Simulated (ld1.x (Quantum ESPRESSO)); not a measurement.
Po: TM pseudisation with PBE, fully relativistic reference atom.

Po, norm-conserving Troullier–Martins (Kleinman–Bylander form), made with ld1.x (Quantum ESPRESSO) 7.5 (PBE, fully relativistic). Core [Xe] 4f14, reference 5d10 6s2 6p3 (charge +1). Waves: 6s (bound): rc 1.45 bohr; 6p (bound): rc 1.95 bohr; 5d (bound): rc 2.36 bohr. Local part: all-electron potential smoothed inside 1.40 bohr (lloc = -2). Core correction: none.

Open shells are filled in proportion to 2j + 1 (rel_dist='average').

All-electron outer shells of the reference configuration (PBE, scalar-relativistic, ld1.x):

```json
{"shell": "5p", "level (eV)": "-114.76", "outermost node (bohr)": "0.47", "outermost maximum (bohr)": "0.83"}
{"shell": "5d", "level (eV)": "-41.77", "outermost node (bohr)": "0.50", "outermost maximum (bohr)": "0.99"}
{"shell": "6s", "level (eV)": "-24.98", "outermost node (bohr)": "0.96", "outermost maximum (bohr)": "1.77"}
{"shell": "6p", "level (eV)": "-12.97", "outermost node (bohr)": "1.10", "outermost maximum (bohr)": "2.24"}
```

What the tests gave:

```json
{
 "Cutoffs needed": "70 Ry and 160 Ry (the cutoffs (Ry, on a coarse ladder) from which the occupation-weighted sum of valence levels, in a spherical-Bessel basis at the reference potential, stays within 10 and 1 mRy of its value at 400 Ry)",
 "Ghost test": "ghost states, extra bound levels that the all-electron valence spectrum of the same l lacks: s at -44.8 eV, p3/2 at -1.40 eV; a true bound ghost makes a file unfit for plane-wave use (spherical-Bessel basis up to 400 Ry, 20 bohr box)",
 "Largest excitation error": "+42 meV (all-electron minus pseudo) for 5d10 6s2 6p1, out of 7 test configurations"
}
```

Generation and tests took about 3.3 s on one core of a shared server CPU.
